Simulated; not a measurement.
**Molecular dynamics of BFH6O2Si**

Input:

```yaml
crystal:
  periodic: [false, false, false]
  atoms:
    - { symbol: B, position_ang: [0.429, 0.0862, -0.53] }
    - { symbol: Si, position_ang: [-1.0342, -0.21, 1.1911] }
    - { symbol: O, position_ang: [0.7949, -1.1573, -0.9876] }
    - { symbol: O, position_ang: [-0.0374, 1.1327, -1.2899] }
    - { symbol: H, position_ang: [0.6867, 0.3503, 0.7068] }
    - { symbol: F, position_ang: [1.777, 0.6821, 0.2942] }
    - { symbol: H, position_ang: [-2.1785, 0.6304, 0.8408] }
    - { symbol: H, position_ang: [-0.7348, 0.0386, 2.6076] }
    - { symbol: H, position_ang: [-1.4187, -1.6162, 1.082] }
    - { symbol: H, position_ang: [1.3568, -1.2012, -1.7625] }
    - { symbol: H, position_ang: [0.3593, 1.2644, -2.1525] }
magnetization:
  spin_polarized: true
basis:
  gaussian: { orbitals: "6-31G" }
hamiltonian:
  xc: pbe
md:
  timestep: 0.5
  n_steps: 150
  ensemble: nve
  temperature: 100.0
  initial_velocities: maxwell_boltzmann
  seed: 592396
```

Command:

```bash
$ dft run input.yaml --threads 1 --pin off --max-ram 2048MiB --backend cpu --events-out ev --progress --plain --runs-dir out
```

It starts from a rough guess of a transition structure, not a stationary point.

Output, in part (one step line in 3, the closing report, with atoms numbered from 0):

```
md step     0: t =     0.00 fs  T =   100.0 K  F+E_penalty+E_count = -15447.44104468 eV  E_kin = 0.116334 eV  conserved = -15447.32471068 eV  (28 SCF iters)
md step     3: t =     1.50 fs  T =   204.2 K  F+E_penalty+E_count = -15447.56344955 eV  E_kin = 0.237552 eV  conserved = -15447.32589734 eV  (27 SCF iters)
md step     6: t =     3.00 fs  T =   319.2 K  F+E_penalty+E_count = -15447.69862665 eV  E_kin = 0.371357 eV  conserved = -15447.32726924 eV  (27 SCF iters)
md step     9: t =     4.50 fs  T =   301.1 K  F+E_penalty+E_count = -15447.67630246 eV  E_kin = 0.350248 eV  conserved = -15447.32605439 eV  (27 SCF iters)
md step    12: t =     6.00 fs  T =   250.0 K  F+E_penalty+E_count = -15447.61620223 eV  E_kin = 0.290879 eV  conserved = -15447.32532303 eV  (27 SCF iters)
md step    15: t =     7.50 fs  T =   244.2 K  F+E_penalty+E_count = -15447.60983128 eV  E_kin = 0.284060 eV  conserved = -15447.32577093 eV  (28 SCF iters)
md step    18: t =     9.00 fs  T =   259.8 K  F+E_penalty+E_count = -15447.62733801 eV  E_kin = 0.302221 eV  conserved = -15447.32511749 eV  (28 SCF iters)
md step    21: t =    10.50 fs  T =   355.9 K  F+E_penalty+E_count = -15447.73935296 eV  E_kin = 0.414046 eV  conserved = -15447.32530704 eV  (27 SCF iters)
md step    24: t =    12.00 fs  T =   510.2 K  F+E_penalty+E_count = -15447.91988008 eV  E_kin = 0.593535 eV  conserved = -15447.32634514 eV  (27 SCF iters)
md step    27: t =    13.50 fs  T =   630.3 K  F+E_penalty+E_count = -15448.05884003 eV  E_kin = 0.733228 eV  conserved = -15447.32561185 eV  (26 SCF iters)
md step    30: t =    15.00 fs  T =   773.5 K  F+E_penalty+E_count = -15448.22557827 eV  E_kin = 0.899844 eV  conserved = -15447.32573450 eV  (28 SCF iters)
md step    33: t =    16.50 fs  T =   927.2 K  F+E_penalty+E_count = -15448.40556725 eV  E_kin = 1.078611 eV  conserved = -15447.32695622 eV  (27 SCF iters)
md step    36: t =    18.00 fs  T =   982.9 K  F+E_penalty+E_count = -15448.46990524 eV  E_kin = 1.143435 eV  conserved = -15447.32647027 eV  (27 SCF iters)
md step    39: t =    19.50 fs  T =   982.6 K  F+E_penalty+E_count = -15448.46921151 eV  E_kin = 1.143134 eV  conserved = -15447.32607781 eV  (27 SCF iters)
md step    42: t =    21.00 fs  T =   958.2 K  F+E_penalty+E_count = -15448.44168661 eV  E_kin = 1.114694 eV  conserved = -15447.32699286 eV  (27 SCF iters)
md step    45: t =    22.50 fs  T =   852.2 K  F+E_penalty+E_count = -15448.31688498 eV  E_kin = 0.991351 eV  conserved = -15447.32553400 eV  (27 SCF iters)
md step    48: t =    24.00 fs  T =   806.8 K  F+E_penalty+E_count = -15448.26325119 eV  E_kin = 0.938546 eV  conserved = -15447.32470506 eV  (29 SCF iters)
md step    51: t =    25.50 fs  T =   904.8 K  F+E_penalty+E_count = -15448.37870552 eV  E_kin = 1.052591 eV  conserved = -15447.32611500 eV  (28 SCF iters)
md step    54: t =    27.00 fs  T =  1013.2 K  F+E_penalty+E_count = -15448.50491237 eV  E_kin = 1.178663 eV  conserved = -15447.32624914 eV  (29 SCF iters)
md step    57: t =    28.50 fs  T =  1108.6 K  F+E_penalty+E_count = -15448.61489578 eV  E_kin = 1.289724 eV  conserved = -15447.32517192 eV  (28 SCF iters)
md step    60: t =    30.00 fs  T =  1278.1 K  F+E_penalty+E_count = -15448.81281742 eV  E_kin = 1.486851 eV  conserved = -15447.32596625 eV  (29 SCF iters)
md step    63: t =    31.50 fs  T =  1465.9 K  F+E_penalty+E_count = -15449.03172908 eV  E_kin = 1.705379 eV  conserved = -15447.32634970 eV  (28 SCF iters)
md step    66: t =    33.00 fs  T =  1633.4 K  F+E_penalty+E_count = -15449.22654871 eV  E_kin = 1.900208 eV  conserved = -15447.32634037 eV  (28 SCF iters)
md step    69: t =    34.50 fs  T =  1778.1 K  F+E_penalty+E_count = -15449.39527371 eV  E_kin = 2.068528 eV  conserved = -15447.32674550 eV  (27 SCF iters)
md step    72: t =    36.00 fs  T =  1852.8 K  F+E_penalty+E_count = -15449.48210722 eV  E_kin = 2.155422 eV  conserved = -15447.32668547 eV  (27 SCF iters)
md step    75: t =    37.50 fs  T =  1857.1 K  F+E_penalty+E_count = -15449.48604914 eV  E_kin = 2.160407 eV  conserved = -15447.32564251 eV  (29 SCF iters)
md step    78: t =    39.00 fs  T =  1868.4 K  F+E_penalty+E_count = -15449.49982849 eV  E_kin = 2.173565 eV  conserved = -15447.32626396 eV  (29 SCF iters)
md step    81: t =    40.50 fs  T =  1859.5 K  F+E_penalty+E_count = -15449.48942049 eV  E_kin = 2.163176 eV  conserved = -15447.32624423 eV  (29 SCF iters)
md step    84: t =    42.00 fs  T =  1858.7 K  F+E_penalty+E_count = -15449.48781104 eV  E_kin = 2.162272 eV  conserved = -15447.32553937 eV  (29 SCF iters)
md step    87: t =    43.50 fs  T =  1944.6 K  F+E_penalty+E_count = -15449.58838535 eV  E_kin = 2.262199 eV  conserved = -15447.32618631 eV  (26 SCF iters)
md step    90: t =    45.00 fs  T =  2046.3 K  F+E_penalty+E_count = -15449.70773036 eV  E_kin = 2.380564 eV  conserved = -15447.32716607 eV  (26 SCF iters)
md step    93: t =    46.50 fs  T =  2047.6 K  F+E_penalty+E_count = -15449.70889106 eV  E_kin = 2.382107 eV  conserved = -15447.32678382 eV  (25 SCF iters)
md step    96: t =    48.00 fs  T =  1956.8 K  F+E_penalty+E_count = -15449.60328579 eV  E_kin = 2.276478 eV  conserved = -15447.32680821 eV  (27 SCF iters)
md step    99: t =    49.50 fs  T =  1793.8 K  F+E_penalty+E_count = -15449.41316504 eV  E_kin = 2.086849 eV  conserved = -15447.32631638 eV  (30 SCF iters)
md step   102: t =    51.00 fs  T =  1641.2 K  F+E_penalty+E_count = -15449.23426134 eV  E_kin = 1.909314 eV  conserved = -15447.32494769 eV  (29 SCF iters)
md step   105: t =    52.50 fs  T =  1639.7 K  F+E_penalty+E_count = -15449.23297719 eV  E_kin = 1.907549 eV  conserved = -15447.32542830 eV  (30 SCF iters)
md step   108: t =    54.00 fs  T =  1740.6 K  F+E_penalty+E_count = -15449.35176854 eV  E_kin = 2.024929 eV  conserved = -15447.32683987 eV  (30 SCF iters)
md step   111: t =    55.50 fs  T =  1802.1 K  F+E_penalty+E_count = -15449.42278833 eV  E_kin = 2.096468 eV  conserved = -15447.32632009 eV  (29 SCF iters)
md step   114: t =    57.00 fs  T =  1855.9 K  F+E_penalty+E_count = -15449.48505763 eV  E_kin = 2.159026 eV  conserved = -15447.32603135 eV  (29 SCF iters)
md step   117: t =    58.50 fs  T =  1916.3 K  F+E_penalty+E_count = -15449.55624858 eV  E_kin = 2.229266 eV  conserved = -15447.32698298 eV  (27 SCF iters)
md step   120: t =    60.00 fs  T =  1903.7 K  F+E_penalty+E_count = -15449.54076148 eV  E_kin = 2.214615 eV  conserved = -15447.32614633 eV  (27 SCF iters)
md step   123: t =    61.50 fs  T =  1892.1 K  F+E_penalty+E_count = -15449.52684167 eV  E_kin = 2.201198 eV  conserved = -15447.32564322 eV  (28 SCF iters)
md step   126: t =    63.00 fs  T =  1929.6 K  F+E_penalty+E_count = -15449.57146518 eV  E_kin = 2.244812 eV  conserved = -15447.32665273 eV  (30 SCF iters)
md step   129: t =    64.50 fs  T =  1917.0 K  F+E_penalty+E_count = -15449.55671183 eV  E_kin = 2.230151 eV  conserved = -15447.32656038 eV  (29 SCF iters)
md step   132: t =    66.00 fs  T =  1861.0 K  F+E_penalty+E_count = -15449.49014664 eV  E_kin = 2.164985 eV  conserved = -15447.32516115 eV  (29 SCF iters)
md step   135: t =    67.50 fs  T =  1870.8 K  F+E_penalty+E_count = -15449.50253267 eV  E_kin = 2.176401 eV  conserved = -15447.32613156 eV  (29 SCF iters)
md step   138: t =    69.00 fs  T =  1887.2 K  F+E_penalty+E_count = -15449.52147204 eV  E_kin = 2.195419 eV  conserved = -15447.32605256 eV  (29 SCF iters)
md step   141: t =    70.50 fs  T =  1919.7 K  F+E_penalty+E_count = -15449.55897057 eV  E_kin = 2.233253 eV  conserved = -15447.32571746 eV  (29 SCF iters)
md step   144: t =    72.00 fs  T =  1999.7 K  F+E_penalty+E_count = -15449.65273027 eV  E_kin = 2.326297 eV  conserved = -15447.32643319 eV  (29 SCF iters)
md step   147: t =    73.50 fs  T =  2057.4 K  F+E_penalty+E_count = -15449.71958900 eV  E_kin = 2.393460 eV  conserved = -15447.32612942 eV  (29 SCF iters)
md step   150: t =    75.00 fs  T =  2111.9 K  F+E_penalty+E_count = -15449.78226580 eV  E_kin = 2.456871 eV  conserved = -15447.32539498 eV  (27 SCF iters)
Total energy: -15449.78230270 eV, -567.7690273855 hartree
Atom 0 at     1.196684     0.357085    -0.950111 Å, force    -1.913491    -0.479085    -1.173924 eV/Å
Atom 1 at    -1.843287    -0.515003     1.804222 Å, force     0.620274     2.137346     0.023808 eV/Å
Atom 2 at     0.917467    -1.038217    -0.950340 Å, force    -1.196567     2.259375    -0.924954 eV/Å
Atom 3 at     0.316885     1.358958    -1.526050 Å, force     2.706832    -1.212303     1.866285 eV/Å
Atom 4 at    -1.053473     0.792983     2.431625 Å, force    -0.660325    -1.324468    -0.816012 eV/Å
Atom 5 at     2.361226     0.779459    -0.363736 Å, force     0.135607     0.442668     0.101881 eV/Å
Atom 6 at    -2.868562    -0.000458     0.785793 Å, force    -0.205632    -0.021164     0.616726 eV/Å
Atom 7 at    -2.289394    -1.243097     3.018954 Å, force    -0.423234    -0.366823     0.147927 eV/Å
Atom 8 at    -1.027133    -1.317273     0.865978 Å, force     0.644706    -0.416964     0.041419 eV/Å
Atom 9 at     1.449299    -1.776542    -0.653704 Å, force     0.868015    -0.252373     0.473828 eV/Å
Atom 10 at    -0.409761     1.287449    -2.146632 Å, force    -0.576186    -0.766210    -0.356983 eV/Å
Dipole moment:    -0.151809    -0.479606    -0.199304 e Å
```

All steps were run. The conserved energy stayed within 0.23 meV per atom of its start (net change -0.062 meV per atom), so the integration is sound. The system heated up, since it started high on the potential surface and ran downhill. A run of 0.075 ps of so small a system gives no equilibrium averages. The orbitals stay closed-shell, which can raise the energy where a bond breaks towards radicals; this wasn't checked here. Limits of this set-up: no polarisation functions.

The step under study would form B1–F6, Si2–H5 and break B1–Si2, H5–F6. These pairs go: B1–F6 1.69 → 1.37 Å, Si2–H5 1.87 → 1.65 Å, B1–Si2 2.28 → 4.19 Å, H5–F6 1.21 → 4.41 Å. In the last frame they stand as after the step (other bonds may differ from the relaxed reactants and products). Also parted: B1–H5 1.29 → 4.09 Å. It ends as BFH2O2 + H4Si. Pairs count as bonded within 1.25 times the sum of covalent radii (0.12 Å more for H–H).

Last frame:

```xyz
11
Properties=species:S:1:pos:R:3
B 1.197 0.357 -0.950
Si -1.843 -0.515 1.804
O 0.917 -1.038 -0.950
O 0.317 1.359 -1.526
H -1.054 0.793 2.432
F 2.361 0.779 -0.364
H -2.869 -0.001 0.786
H -2.289 -1.243 3.019
H -1.027 -1.317 0.866
H 1.449 -1.776 -0.654
H -0.410 1.287 -2.147
```

The run took 10 min on 1 thread of Arm Neoverse V1 (shared host), peak memory 0.13 GiB.
